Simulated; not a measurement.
Values are calculated unless marked as measured or tabulated.
Correlation energies from several functionals, in hartree. Species: Be2+ [He]; Pa79+ [Ne] 3s2; Hg+ [Xe] 4f14 5d10 6s1; Pb3+ [Xe] 4f14 5d10 6s1. Level of theory: non-relativistic Kohn-Sham, exchange-only LDA, spin-polarised, spherical densities, point nucleus (a radial shooting solver on a logarithmic mesh with Libxc functionals). Every spin shell is full or empty, so the densities are truly spherical. Functionals are evaluated on that one density, not self-consistently.

PW92: Be2+ -0.14954; Pa79+ -1.7150; Hg+ -8.2756; Pb3+ -8.4069
VWN5: Be2+ -0.15033; Pa79+ -1.7192; Hg+ -8.3095; Pb3+ -8.4413
PZ: Be2+ -0.14881; Pa79+ -1.7232; Hg+ -8.2817; Pb3+ -8.4137
PBE: Be2+ -0.045548; Pa79+ -0.51313; Hg+ -4.8735; Pb3+ -4.9467
LYP: Be2+ -0.049160; Pa79+ -0.62155; Hg+ -4.3112; Pb3+ -4.3565
P86: Be2+ -0.047922; Pa79+ -1.1308; Hg+ -5.4717; Pb3+ -5.5507
AM05: Be2+ -0.13030; Pa79+ -1.5504; Hg+ -7.7999; Pb3+ -7.9300
revTPSS: Be2+ -0.049114; Pa79+ -0.52433; Hg+ -4.9102; Pb3+ -4.9811
Tao-Mo: Be2+ -0.031619; Pa79+ -0.47654; Hg+ -4.7649; Pb3+ -4.8387

Time and hardware: 4 timed runs behind this took 0.06 to 0.31 s of wall time each, on one thread (processor not recorded).
